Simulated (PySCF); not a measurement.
## Electric field gradients of Mo(CO)6 (SMILES [O+]#[C-]->[Mo](<-[C-]#[O+])(<-[C-]#[O+])(<-[C-]#[O+])(<-[C-]#[O+])<-[C-]#[O+])

Geometry:
```tsv
atom	x (Å)	y (Å)	z (Å)
Mo1	0.002	0.001	0.002
C2	-0.014	0.001	1.982
O3	-0.033	0.006	3.116
C4	0.008	0.010	-1.978
O5	0.007	0.023	-3.112
C6	1.982	0.003	0.003
O7	3.117	-0.003	-0.007
C8	-1.977	-0.014	-0.012
O9	-3.112	-0.028	-0.024
C10	-0.006	1.980	0.007
O11	-0.011	3.115	0.013
C12	0.014	-1.979	0.003
O13	0.025	-3.114	0.008
```

Calculated values (PySCF 2.14.0): field gradients with picture change, KT2/pcJ-1 (dyall-v2z on Mo), 2c X2C, spin–orbit coupling included (SNSO), gas phase, finite nuclei, structure from GFN2-xTB. The geometry comes from tight binding, so the shape of the complex may be an artefact.

Quadrupole moments (barn): 17O -0.02558.

**Question.** Give Vzz, the asymmetry η and eQq/h.

**Answer.** 
| nucleus | atoms | Vzz (au) | η | eQq/h (MHz) |
| --- | --- | --- | --- | --- |
| 17O | O3/O5/O7/O9/O11/O13 | -0.305 | 0.00 | 1.83 |

Cost: the KT2/pcJ-1 Mo:dyall-v2z NMR shielding run behind this (13 atoms in its input) took 6.2 min (wall time) on one thread of Arm Neoverse V1, with a peak memory of 2.5 GiB. The host was shared with other jobs, which can slow a run.
